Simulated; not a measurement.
Results of a calculation; reference values are marked as such.
All-electron atom: Cm I in [Rn] 5f7 6d1 7s2 (the NIST ground configuration). Level of theory: Dirac Kohn-Sham, PW91, spin-unpolarised, spherical densities, point nucleus; open shells fill j = l - 1/2 first (a radial shooting solver on a logarithmic mesh with Libxc functionals).

Normalised radial functions P(r) = r R(r) (large component), r in bohr:

```
   r/bohr * 6d5/2, o 7p1/2 (the largest magnitude, 0.561, reaches the edge; | marks zero, & curves that meet)
 0.001416                             &
 0.001981                             &
  0.00275                             &
 0.003817                             *o
 0.005342                             *o
 0.007415                             *o
  0.01038                             *o
   0.0144                             * o
     0.02                             |*o
  0.02798                             |*o
  0.03884                             |o *
  0.05436                            o|   *
  0.07546                           o |    *
   0.1047                          o  |    *
   0.1466                             &
   0.2035                       *     |   o
   0.2847                      *      |  o
   0.3953                          o  *
   0.5487                       o     |         *
   0.7678                             |o        *
    1.066                          *  |        o
    1.492          *                  |      o
     2.07  *                     o    |
    2.874   *        o                |
    4.022      o  *                   |
    5.583         o       *           |
    7.813                o      *     |
    10.85                        o  * |
    15.06                            o*
```

6d5/2 (empty): eigenvalue -1.725 eV, 3 radial nodes at r = 0.149, 0.392, 0.997 bohr, <r> = 3.38 bohr, 90 % of the charge inside 5.53 bohr. 7p1/2 (empty): eigenvalue -1.608 eV, 5 radial nodes at r = 0.0486, 0.144, 0.333, 0.732, 1.83 bohr, <r> = 5.26 bohr, 90 % of the charge inside 8.05 bohr.

Cost: the calculation behind this took 0.28 s (wall time) on one thread (processor not recorded).
